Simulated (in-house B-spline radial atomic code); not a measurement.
The numbers below are computed, except where a source is named.
From levels and matrix elements to observables: Fr⁷⁶⁺

One electron outside the [He] 2s2 2p6 core, from a B-spline radial code for spherical atoms: Brueckner orbitals with a screened correlation potential on Dirac-Hartree-Fock, Breit and QED terms for the lowest states, dipole elements in length form with static core polarisation. The core's own polarisability, by RPA, is 2.087e-05 bohr³.

```
state  removal energy (cm⁻¹)  size of the reduced dipole element to 3s1/2 (a.u.)
3s1/2               85373676                                                   -
4s1/2               46236526                                                   -
3p1/2               83696376                                              0.1134
3p3/2               77122436                                                0.17
4p1/2               45548108                                             0.04707
4p3/2               42855082                                             0.04152
```

Use R = 109737.3 cm⁻¹, 1 hartree = 219474.6 cm⁻¹, c = 137.036 and 1 a.u. of rate = 4.1341e16 s⁻¹.

Find the quantum defects of the two s states and predict 5s1/2.

With n* = 77 √(R/E): 3s1/2 has n* = 2.7606, δ = 0.2394; 4s1/2 has n* = 3.7512, δ = 0.2488. Ritz's form δ = δ0 + b/n*² gives b = -0.156, δ0 = 0.2598, so with n* ≈ 5 − 0.2488, δ = 0.2529 and E = R × 77²/(5 − 0.2529)² = 28872461 cm⁻¹. The program finds 28926221 cm⁻¹. In so highly charged an ion δ holds relativistic, Breit and QED shifts that Ritz's form doesn't follow, and the higher level lacks the last two.

What are the wavelength, oscillator strength and rate of 3s1/2–3p3/2?

ΔE = 8251240 cm⁻¹ = 37.59542 hartree, λ = 1.2119 nm in vacuum. f = (2/3) ΔE D²/(2j + 1 of the lower state) = (2/3) × 37.59542 × 0.17²/2 = 0.3622. A = (4/3) ΔE³ D²/(c³ (2j' + 1)) = 1.9892e-04 a.u. = 8.224e+12 s⁻¹, a partial lifetime of 0.0001216 ns.

The run behind this took 40 s on one thread (processor not recorded).
